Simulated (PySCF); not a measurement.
# Correlation energy of Nb (niobium, neutral)

[Kr] 4d3 5s2, high-spin 4F determinant (an excited configuration). Computed with PySCF 2.14 in def2-QZVPPD with the def2 core potential (28 electrons), with scalar relativity through the core potential. Frozen: 4s2 4p6; 5 electrons correlated.

| level | correlation energy (mhartree) |
| --- | --- |
| CCSD | -80.28 |
| (T) | -4.51 |
| CCSD(T) | -84.79 |

Diagnostics: T1 = 0.030, D1 = 0.0873, largest double amplitude 0.066.

Problem. Is a single reference adequate?

Solution. Yes, within this model without spin-orbit coupling: T1 lies below 0.03 and no double amplitude reaches 0.07.
